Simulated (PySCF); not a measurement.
# Computed vibrations of [Tl(OCH3)2]+

[Tl(OCH3)2]+ (singlet). PySCF 2.14.0, RKS PBE0, Tl def2-SVP with ECP60, O def2-SVP, C def2-SVP, H def2-SVP; non-relativistic Hamiltonian with scalar-relativistic core potentials where named; density fitting; no spin-orbit coupling. Central differences of gradients.

```xyz
11

Tl    0.0000   -0.0260    0.0521
O     1.9890   -0.1692    0.3003
C     2.9316    0.3349   -0.6328
H     2.8554   -0.1400   -1.6229
H     2.9029    1.4319   -0.7197
H     3.9022    0.0489   -0.1903
O    -1.9890   -0.1692    0.3003
C    -2.9316    0.3349   -0.6328
H    -2.8554   -0.1400   -1.6229
H    -3.9022    0.0489   -0.1903
H    -2.9029    1.4319   -0.7197
```

Run from Python with OMP_NUM_THREADS=2. Where DIIS fails, smearing, a level shift and second-order steps follow.
It took 2.4 min on 2 threads of Arm Neoverse V2, with other jobs on the host.

(1) What are the harmonic wavenumbers and infrared intensities?

(2) Is this a minimum?

## Answers

(1) Modes are labelled in Cs; negative numbers are unstable modes, those under 60 cm⁻¹ near the noise; a finer grid moves soft modes by up to 10 cm⁻¹.
```json
{"cm⁻¹": "-29", "km/mol": "–", "symmetry": "a''"}
{"cm⁻¹": "69", "km/mol": "0.3", "symmetry": "a'"}
{"cm⁻¹": "82", "km/mol": "2.0", "symmetry": "a'"}
{"cm⁻¹": "191", "km/mol": "0.0", "symmetry": "a''"}
{"cm⁻¹": "211", "km/mol": "16.8", "symmetry": "a'"}
{"cm⁻¹": "237", "km/mol": "6.8", "symmetry": "a''"}
{"cm⁻¹": "280", "km/mol": "4.7", "symmetry": "a'"}
{"cm⁻¹": "461", "km/mol": "7.3", "symmetry": "a'"}
{"cm⁻¹": "556", "km/mol": "11.6", "symmetry": "a''"}
{"cm⁻¹": "1006", "km/mol": "62.1", "symmetry": "a'"}
{"cm⁻¹": "1029", "km/mol": "8.4", "symmetry": "a''"}
{"cm⁻¹": "1139", "km/mol": "176.2", "symmetry": "a''"}
{"cm⁻¹": "1158", "km/mol": "0.0", "symmetry": "a''"}
{"cm⁻¹": "1158", "km/mol": "0.5", "symmetry": "a'"}
{"cm⁻¹": "1165", "km/mol": "12.8", "symmetry": "a'"}
{"cm⁻¹": "1422", "km/mol": "0.1", "symmetry": "a''"}
{"cm⁻¹": "1424", "km/mol": "30.7", "symmetry": "a'"}
{"cm⁻¹": "1426", "km/mol": "6.5", "symmetry": "a''"}
{"cm⁻¹": "1430", "km/mol": "0.6", "symmetry": "a'"}
{"cm⁻¹": "1478", "km/mol": "93.0", "symmetry": "a''"}
{"cm⁻¹": "1481", "km/mol": "3.5", "symmetry": "a'"}
{"cm⁻¹": "3039", "km/mol": "8.8", "symmetry": "a'"}
{"cm⁻¹": "3040", "km/mol": "3.5", "symmetry": "a''"}
{"cm⁻¹": "3141", "km/mol": "145.2", "symmetry": "a''"}
{"cm⁻¹": "3143", "km/mol": "4.9", "symmetry": "a'"}
{"cm⁻¹": "3168", "km/mol": "0.1", "symmetry": "a''"}
{"cm⁻¹": "3169", "km/mol": "11.8", "symmetry": "a'"}
```

(2) Probably not: 1 unstable, though so soft as to be near the noise; the lowest moves the atoms so:
```
Tl   0.00  0.00  0.00
O    0.00  0.18  0.10
C    0.00 -0.12 -0.07
H    0.02 -0.46  0.10
H   -0.03 -0.15 -0.44
H    0.00  0.06  0.04
O    0.00 -0.18 -0.10
C    0.00  0.12  0.07
H    0.02  0.46 -0.10
H    0.00 -0.06 -0.04
H   -0.03  0.15  0.44
```
